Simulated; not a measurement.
A set of 12 reactions (redistribution), with CCSD(T)/CBS values in kJ/mol:

```
                                                                                             reaction     ΔE
                    `O[Si](F)([SiH3])S` + `[SiH3]C[SiH2]Cl` → `O[SiH]([SiH3])S` + `F[SiH](Cl)C[SiH3]`    7.3
                      `C[N](C)[In]([OH])[F]` + `[F][Sn][Br]` → `[OH][In]([F])[Br]` + `C[N](C)[Sn][F]`  -26.8
                              `C[S][AlH][OH]` + `[CH3][Sn][NH2]` → `[CH3][AlH][S]C` + `[NH2][Sn][OH]`   47.0
         `[SiH3]BS[SiH3]` + `F[CH]([SiH3])[AlH][SiH3]` → `FC([SiH3])B[SiH3]` + `[SiH3][AlH][S][SiH3]`  -62.2
                  `CBC1[SiH2][SiH2]1` + `Cl[CH]([GeH3])Br` → `CBC(Cl)Br` + `[GeH3][CH]1[SiH2][SiH2]1`    3.8
`[OH][Hf]([OH])([OH])[OH]` + `[Br][Al]([Br])[Br]` → `[OH][Hf]([OH])([OH])[Br]` + `[OH][Al]([Br])[Br]`  -26.9
                              `[OH][Sc]([OH])[OH]` + `C[O][MgH]` → `C[O][Sc]([OH])[OH]` + `[OH][MgH]`   -9.5
                                      `BrC[SiH2]Br` + `O[SiH2]B(O)F` → `OB(F)[SiH2]Br` + `O[SiH2]CBr`  -11.1
      `O[SiH](O)[O][GeH3]` + `C[SiH](F)N[SiH](Cl)Cl` → `C[SiH](F)N[SiH](O)O` + `Cl[SiH](Cl)[O][GeH3]`   -3.2
                                                  `FC#[C][GeH3]` + `BCBF` → `FB[CH2][GeH3]` + `BC#CF`  -22.0
                                `[F][GaH][SH]` + `[OH][GeH2][Br]` → `[F][GaH][Br]` + `[OH][GeH2][SH]`    0.4
                                          `CB(S)O[SiH3]` + `COB[SiH3]` → `COB(S)O[SiH3]` + `CB[SiH3]`   23.2
```

Isolated molecules relaxed with PBE0-D4/def2-TZVP; ΔE leaves out vibrations. CCSD(T)/CBS is the MP2 limit (def2-TZVPP, def2-QZVPP) plus CCSD(T) − MP2 in def2-TZVPP, frozen cores. DFT in def2-TZVPP. B3LYP here is the variant with VWN-RPA as its local correlation; programs differ in this. Elements past krypton have def2 core potentials. For Br, Ga, Ge, Hf, In, Mg, Sc, Sn outer-core shells are correlated without core-valence functions, which leaves a few kJ/mol of doubt a bond. Scalar relativity is left out up to krypton. One conformer a species, not always the lowest. Close contacts that the SMILES don't draw, and that count in the energies: Br···B 2.46 Å in `CBC(Cl)Br`.

(1) Give the mean, mean absolute and largest difference (level minus CCSD(T)/CBS, kJ/mol) for: PBE-D4, r2SCAN-D4, PBE0-D4, B3LYP-D4, r2SCAN, B3LYP, HF/def2-TZVPP, MP2/def2-TZVPP, CCSD/def2-TZVPP, MP2/def2-QZVPP, SCS-MP2/def2-QZVPP, HF/CBS(def2), MP2/CBS(def2), CCSD/CBS(def2). (An estimate is asked.)

The largest T1 diagnostic in the set is 0.017, for `C[N](C)[Sn][F]` (customary mark 0.02).

CCSD(T)/CBS is a level of theory with its own doubt, and the functionals carry their triple-zeta basis error, so these figures describe this set and don't rank the functionals.

## Answers

(1) The program gave:
```json
{"level": "PBE-D4", "mean": "-1.4", "mean absolute": "3.1", "largest": "-9.1"}
{"level": "r2SCAN-D4", "mean": "-2.7", "mean absolute": "3.2", "largest": "-6.8"}
{"level": "PBE0-D4", "mean": "-1.3", "mean absolute": "1.9", "largest": "-5.8"}
{"level": "B3LYP-D4", "mean": "-0.5", "mean absolute": "1.8", "largest": "-6.7"}
{"level": "r2SCAN", "mean": "-2.5", "mean absolute": "3.0", "largest": "-6.0"}
{"level": "B3LYP", "mean": "0.8", "mean absolute": "2.8", "largest": "9.4"}
{"level": "HF/def2-TZVPP", "mean": "1.2", "mean absolute": "5.1", "largest": "-10.7"}
{"level": "MP2/def2-TZVPP", "mean": "-0.5", "mean absolute": "2.2", "largest": "5.5"}
{"level": "CCSD/def2-TZVPP", "mean": "0.3", "mean absolute": "2.5", "largest": "6.5"}
{"level": "MP2/def2-QZVPP", "mean": "-0.3", "mean absolute": "1.1", "largest": "-2.6"}
{"level": "SCS-MP2/def2-QZVPP", "mean": "0.7", "mean absolute": "1.2", "largest": "3.0"}
{"level": "HF/CBS(def2)", "mean": "1.3", "mean absolute": "5.2", "largest": "-10.3"}
{"level": "MP2/CBS(def2)", "mean": "-0.2", "mean absolute": "0.6", "largest": "-3.4"}
{"level": "CCSD/CBS(def2)", "mean": "0.7", "mean absolute": "1.1", "largest": "2.5"}
```

Wall times of runs on species here (3 to 15 atoms): PBE-D4/def2-TZVPP single point (48 runs), 0.45 to 12 s each on 2 to 4 threads, plus one NVIDIA H100 GPU for 4 of the runs; r2SCAN-D4/def2-TZVPP single point (48 runs), 0.95 to 12 s each on 2 to 4 threads, plus one NVIDIA H100 GPU for 4 of the runs; B3LYP-D4/def2-TZVPP single point (48 runs), 0.5 to 17 s each on 2 to 4 threads, plus one NVIDIA H100 GPU for 4 of the runs; MP2/def2-QZVPP single point (46 runs), 4.1 to 35 s each on 2 to 4 threads, plus one NVIDIA H100 GPU for 5 of the runs; PBE0-D4/def2-TZVP relaxation (48 runs), 4.4 s to 2 min each on 2 to 4 threads, plus one NVIDIA H100 GPU for 5 of the runs; PBE0-D4/def2-TZVP vibrational analysis (36 runs), 4.2 s to 4.1 min each on 2 to 4 threads. They ran on various AMD EPYC, Arm Neoverse and Intel Xeon processors (where recorded). Some hosts and some GPUs were shared with other jobs. The program was a development build.
